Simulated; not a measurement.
`O[BH][GeH3]` + `C[SiH2][SiH2][SiH2]F` → `OB[SiH2][SiH2]F` + `C[SiH2][GeH3]`  (redistribution)

Computed with an electronic-structure code on PBE0-D4/def2-TZVP structures; ΔE is electronic, products minus reactants. CCSD(T)/CBS is the MP2 limit (def2-TZVPP, def2-QZVPP) plus CCSD(T) − MP2 in def2-TZVPP, frozen cores. DFT in def2-TZVPP. For Ge outer-core shells are correlated without core-valence functions, which leaves a few kJ/mol of doubt a bond. Scalar relativity is left out up to krypton. One conformer a species, not always the lowest.

```csv
level,ΔE (eV)
PBE0-D4,-0.08
ωB97X-V,-0.08
r2SCAN,-0.09
CCSD/def2-TZVPP,-0.06
CCSD(T)/def2-TZVPP,-0.07
MP2/def2-QZVPP,-0.06
SCS-MP2/def2-QZVPP,-0.06
MP2/CBS(def2),-0.06
```

(1) What does CCSD(T)/CBS give? (An estimate is asked.)

Largest T1 diagnostic among the species: 0.014.

Answers

(1) Computed: -0.07 eV. The listed levels differ from it by -0.01, -0.01, -0.02, 0.01, 0.00, 0.01, 0.01, 0.01 eV.

CCSD(T)/CBS has its own doubt, a few kJ/mol and more with outer-core shells, so smaller differences from it don't rank the levels.

Wall times of runs on species here: PBE0-D4/def2-TZVP vibrational analysis (2 runs), 53 to 82 s each. They ran on 2 to 4 threads of Arm Neoverse V2 or Intel Xeon Platinum 8581C. Shared hosts; development build.
